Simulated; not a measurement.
The gradient vanishes at this geometry of H2OSi.

```xyz
4

Si     0.0338    -0.0141     0.0043
O      1.4242    -0.5912     0.1812
H     -0.2520     1.2689    -0.6881
H     -1.2059    -0.6637     0.5026
```
Charge 0, spin multiplicity 1.

### Question
A frequency calculation with PBE0/def2-TZVP, unrestricted as run follows. What does it show?

### Answer
Minimum. Harmonic wavenumbers (cm⁻¹): 685, 701, 1001, 1246, 2223, 2238. No other multiplicity that converged ends lower. At this point <S²> = 0.00.
